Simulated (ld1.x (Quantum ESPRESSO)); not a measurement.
# americium, PAW: configuration errors across variants

* Element: Am (Z = 95)
* Generator: ld1.x (Quantum ESPRESSO) 7.5
* Type: PAW
* Functional: PBE
* Relativity: fully relativistic
* Frozen core: [Xe] 4f14 5d10
* Valence charge: 17
* Reference configuration: 5f7 6s2 6p6 6d0 7s1.75 7p0.25
* Partial waves: 6s (bound): rcut 2.30, rcutus 2.70 bohr; 7s (bound): rcut 2.30, rcutus 2.70 bohr; 6p (bound): rcut 2.30, rcutus 2.65 bohr; 7p (bound): rcut 2.30, rcutus 2.65 bohr; 6d (bound, empty): rcut 2.35, rcutus 2.95 bohr; 6d channel at 1.15 Ry: rcut 2.35, rcutus 2.95 bohr; 5f (bound): rcut 1.30, rcutus 1.40 bohr; 5f channel at 4 Ry: rcut 1.30, rcutus 1.40 bohr
* Local potential: all-electron potential smoothed inside 1.20 bohr (lloc = -1)
* Core correction: a·sin(br)/r model core, default radius (ld1.x builds one for every PAW set, though the input has nlcc=.false.)
* Augmentation charge: BESSEL, radius 1.05 bohr

Open shells are filled in proportion to 2j + 1 (rel_dist='average').

All-electron excitation energies from the reference (eV): (1) 5f7 6s2 6p6 6d0 7s2 7p0 -0.730; (2) 5f7 6s2 6p6 6d0 7s1 7p0 5.683; (3) 5f7 6s2 6p6 6d0 7s0 7p0 17.570; (4) 5f7 6s2 6p6 6d0 7s0 7p2 5.512; (5) 5f7 6s2 6p5 6d0 7s2 7p0 27.826; (6) 5f7 6s2 6p6 6d0 7s0 7p1 9.594.

1 further variants failed, have other tests or too few solved ones, and are left out.

Errors AE − PS in meV (a dash: test not solved or not reliable):

```csv
change,(1),(2),(3),(4),(5),(6),bound ghosts
base,+0.3,+11,+91,+2.3,+13,+15,not determined
"wave 5f channel at 4 Ry: rcut 1.30, rcutus 1.40 bohr becomes 5f channel at -0.02 Ry: rcut 1.30, rcutus 1.40 bohr",+0.5,+1.3,+35,–,–,–,not determined
local potential all-electron potential smoothed inside 2.70 bohr (lloc = -1),+0.4,+5.6,+27,+13,–,–,not determined
"waves 6d (bound): rcut 2.35, rcutus 3.06 bohr; 6d channel at 1.15 Ry: rcut 2.35, rcutus 3.06 bohr",+0.3,+11,+91,+2.3,+13,+15,not determined
local potential all-electron potential smoothed inside 2.92 bohr (lloc = -1),+0.3,+6.4,+50,+13,–,–,not determined
"waves 5f (bound): rcut 1.30, rcutus 1.68 bohr; 5f channel at 4 Ry: rcut 1.30, rcutus 1.68 bohr",-0.2,-9.8,-79,-17,-94,-32,not determined
```

Problem. Give the same row for: waves 6s (bound): rcut 2.30, rcutus 4.00 bohr; 7s (bound): rcut 2.30, rcutus 4.00 bohr.

Solution. –, –, –, –, –, –; bound ghosts: not determined.

Cost: 7 timed runs behind this needed 3.7 to 9.4 s of wall time each (median 5.3 s), on one thread (processor not recorded).
